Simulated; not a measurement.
All-electron atom: the lanthanum ion La49+ in [He] 2s2 2p4. Method: scalar-relativistic Kohn-Sham, OLYP, spin-polarised, spherical densities, finite nucleus; open shells are filled with parallel spins first (spin-orbit coupling, left out, can overturn this in heavy ions); Fermi nuclear charge, rms radius 4.855 fm; computed with a radial shooting solver on a logarithmic mesh with Libxc functionals.

Normalised radial functions P(r) = r R(r), r in bohr:

```
   r/bohr * 2s down (the largest magnitude, 3.26, reaches the edge; | marks zero)
 0.001179                             |   *
 0.001298                             |   *
 0.001417                             |   *
  0.00156                             |    *
 0.001717                             |    *
  0.00189                             |    *
 0.002081                             |     *
  0.00229                             |     *
 0.002521                             |      *
 0.002775                             |      *
 0.003055                             |       *
 0.003336                             |       *
 0.003672                             |        *
 0.004042                             |        *
 0.004449                             |         *
 0.004897                             |         *
  0.00539                             |          *
 0.005934                             |           *
 0.006531                             |           *
  0.00719                             |            *
 0.007851                             |            *
 0.008642                             |            *
 0.009513                             |             *
  0.01047                             |             *
  0.01153                             |             *
  0.01269                             |             *
  0.01397                             |             *
  0.01537                             |            *
  0.01692                             |            *
  0.01848                             |           *
  0.02034                             |          *
  0.02239                             |        *
  0.02465                             |      *
  0.02713                             |    *
  0.02986                             |  *
  0.03287                             *
  0.03618                          *  |
  0.03983                      *      |
  0.04349                   *         |
  0.04788                *            |
   0.0527            *                |
  0.05801         *                   |
  0.06386       *                     |
  0.07029    *                        |
  0.07737   *                         |
  0.08517  *                          |
  0.09375  *                          |
   0.1024   *                         |
   0.1127    *                        |
    0.124      *                      |
   0.1365         *                   |
   0.1503            *                |
   0.1654               *             |
   0.1821                  *          |
   0.2005                     *       |
   0.2207                       *     |
    0.241                         *   |
   0.2652                           * |
    0.292                            *|
   0.3214                            *|
   0.3538                             *
```

2s down: eigenvalue -9747.6 eV, 1 radial node at r = 0.0326 bohr, <r> = 0.104 bohr, 90 % of the charge inside 0.160 bohr.

Time and hardware: the calculation behind this needed 0.07 s on one thread (processor not recorded).
